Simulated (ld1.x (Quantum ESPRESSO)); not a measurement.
Pseudopotential generation for lead (Pb): TM, LDA (PZ), fully relativistic.

ld1.x (Quantum ESPRESSO) 7.5 input, shortened:

```
&input
   title='Pb', zed=82., rel=2, dft='PZ', iswitch=3,
   config='[Xe] 4f14 5d10 6s2 6p2', rel_dist='average'
 /
 &inputp
   pseudotype=2, tm=.true., lloc=-1, rcloc=1.20,
   nlcc=.false.
 /
3
6S  1  0   2.00   0.00  1.70  1.70  0.0
6P  2  1   2.00   0.00  2.65  2.65  0.0
5D  3  2  10.00   0.00  1.15  1.15  0.0
 &test
   configts(1)='5d10 6s2 6p2'
 /
```

Open shells are filled in proportion to 2j + 1 (rel_dist='average').

Task: Estimate the cutoffs (Ry, on a coarse ladder) from which the occupation-weighted sum of valence levels, in a spherical-Bessel basis at the reference potential, stays within 10 and 1 mRy of its value at 400 Ry.

Result: 90 Ry and 110 Ry.

Task: What does a ghost test show?

Result: Ghost states, extra bound levels that the all-electron valence spectrum of the same l lacks: s at -244.5 eV, p3/2 at -130.5 eV, p1/2 at -110.7 eV. A true bound ghost makes a file unfit for plane-wave use.

Task: Which valence shell sets the plane-wave cutoff?

Result: 5d: its level needs 90 Ry to come within 1 mRy, against 55 Ry for 6s.

Task: Tests: 5d10 6s2 6p1; 5d10 6s2 6p0; 5d10 6s1 6p0; 5d10 6s2 6p1.5; 5d10 6s2 6p2.3; 5d9 6s2 6p3; 5d10 6s0 6p4. Which has the largest error in its energy relative to the reference configuration, and how large is it?

Result: 5d9 6s2 6p3, with -61 meV (all-electron minus pseudo) on +19.01 eV.

Cost: the run behind this took 1.6 s of wall time on one thread (processor not recorded).
